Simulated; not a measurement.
Values are calculated unless marked as measured or tabulated.
Species: Th+. Configuration: [Rn] 6d1 7s2.

Code: a radial shooting solver on a logarithmic mesh with Libxc functionals. Model: scalar-relativistic Kohn-Sham, LDA (Slater exchange, Perdew-Wang correlation), spin-polarised, spherical densities, finite nucleus; open shells are filled with parallel spins first (spin-orbit coupling, left out, can overturn this in heavy ions); Fermi nuclear charge, rms radius 5.7848 fm.

Energy parts (hartree):
part                       energy
total                 -26419.9366
kinetic                30751.8620
electron-nucleus      -66579.8755
Hartree                 9847.8951
exchange-correlation    -439.8182

Orbitals (lengths in bohr, moments of r in powers of bohr; r(90%) holds 90 % of the orbital's charge):
| orbital | occ. | eigenvalue (hartree) | <1/r> | r(90%) |
|---|---|---|---|---|
| 1s down | 1 | -4036.390 | 117.8 | 0.0261 |
| 1s up | 1 | -4036.390 | 117.8 | 0.0261 |
| 2s up | 1 | -748.8667 | 27.76 | 0.0925 |
| 2s down | 1 | -748.8661 | 27.76 | 0.0925 |
| 2p up | 3 | -627.4787 | 23.48 | 0.0897 |
| 2p down | 3 | -627.4782 | 23.48 | 0.0897 |
| 3s up | 1 | -187.9020 | 10.25 | 0.224 |
| 3s down | 1 | -187.9017 | 10.25 | 0.224 |
| 3p up | 3 | -153.9910 | 9.041 | 0.234 |
| 3p down | 3 | -153.9907 | 9.041 | 0.234 |
| 3d up | 5 | -123.4061 | 8.412 | 0.220 |
| 3d down | 5 | -123.4057 | 8.412 | 0.220 |
| 4s up | 1 | -47.41707 | 4.468 | 0.475 |
| 4s down | 1 | -47.41653 | 4.468 | 0.475 |
| 4p up | 3 | -36.32019 | 3.952 | 0.515 |
| 4p down | 3 | -36.31964 | 3.952 | 0.515 |
| 4d up | 5 | -24.77140 | 3.569 | 0.549 |
| 4d down | 5 | -24.77077 | 3.569 | 0.549 |
| 4f up | 7 | -12.39780 | 3.221 | 0.576 |
| 4f down | 7 | -12.39713 | 3.221 | 0.576 |
| 5s up | 1 | -10.67771 | 1.998 | 0.985 |
| 5s down | 1 | -10.67602 | 1.998 | 0.985 |
| 5p up | 3 | -7.28191 | 1.727 | 1.12 |
| 5p down | 3 | -7.28024 | 1.727 | 1.12 |
| 5d up | 5 | -3.62206 | 1.421 | 1.35 |
| 5d down | 5 | -3.62017 | 1.421 | 1.35 |
| 6s up | 1 | -1.97166 | 0.8597 | 2.17 |
| 6s down | 1 | -1.96378 | 0.8618 | 2.16 |
| 6p up | 3 | -1.13737 | 0.6937 | 2.68 |
| 6p down | 3 | -1.12459 | 0.6964 | 2.67 |
| 7s up | 1 | -0.38400 | 0.3426 | 5.24 |
| 7s down | 1 | -0.37096 | 0.3380 | 5.31 |
| 6d up | 1 | -0.36370 | 0.4482 | 4.25 |
| 6d down | 0 | -0.34712 | 0.4462 | 4.31 |

The highest occupied level is 6d up at -9.897 eV. The spin density at the nucleus is -0.597 e/bohr^3 (1s -0.026, 2s -0.234, 3s -0.021, 4s 0.118, 5s -0.113, 6s -7.012, 7s 6.691). Spin moment in Bohr magnetons: 1. For comparison, the ionisation energy in NIST's Atomic Spectra Database is 12.1 eV (measured). In exact Kohn-Sham theory the highest level is minus the ionisation energy, but local and semilocal functionals leave it too shallow, through self-interaction and a potential that decays too fast; potentials with the right tail come closer. The density falls to 0.001 e/bohr^3 at r = 5.09 bohr.

Run time: the run behind this took 0.33 s of wall time on one thread (processor not recorded).
